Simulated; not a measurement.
Excited configurations of the einsteinium ion Es3+: one electron is placed in a higher orbital outside [Rn] 5f9. The ground configuration is [Rn] 5f10. Method: scalar-relativistic Kohn-Sham, PBEsol, spin-polarised, spherical densities, finite nucleus; open shells are filled with parallel spins first (spin-orbit coupling, left out, can overturn this in heavy ions); Fermi nuclear charge, rms radius 5.85 fm (estimated from 0.836 A^(1/3) + 0.57 fm); computed with a radial shooting solver on a logarithmic mesh with Libxc functionals. Excitation = E - E(ground); binding = E(ion) - E, where the ion is the core of charge +4; n* = 4/sqrt(2 binding) in atomic units, and the quantum defect is n - n*.

6d: excitation (eV) 9.938; binding (eV) 30.565; n* 2.669; quantum defect 3.331; eigenvalue (eV) -25.778; <r> (bohr) 2.219
6f: excitation (eV) 26.520; binding (eV) 13.984; n* 3.946; quantum defect 2.054; eigenvalue (eV) -11.878; <r> (bohr) 4.379
7s: excitation (eV) 10.151; binding (eV) 30.352; n* 2.678; quantum defect 4.322; eigenvalue (eV) -26.880; <r> (bohr) 2.850
7p: excitation (eV) 17.916; binding (eV) 22.587; n* 3.104; quantum defect 3.896; eigenvalue (eV) -20.010; <r> (bohr) 3.565
7d: excitation (eV) 25.226; binding (eV) 15.278; n* 3.775; quantum defect 3.225; eigenvalue (eV) -13.492; <r> (bohr) 4.871
7f: excitation (eV) 31.274; binding (eV) 9.230; n* 4.856; quantum defect 2.144; eigenvalue (eV) -8.054; <r> (bohr) 7.587

The Delta-SCF ionisation energy is 40.503 eV (NIST Atomic Spectra Database: 38.8 eV, semi-empirical). Self-interaction in the functional shifts the binding energies and quantum defects, so they are the method's values and not measured ones. Open shells are spherical and high-spin; term and fine-structure splittings are not resolved. Spin-orbit splitting is averaged out at the scalar-relativistic level.

Run times: 8 timed runs behind this took 0.29 to 0.38 s of wall time each (median 0.3 s), on one thread (processor not recorded).
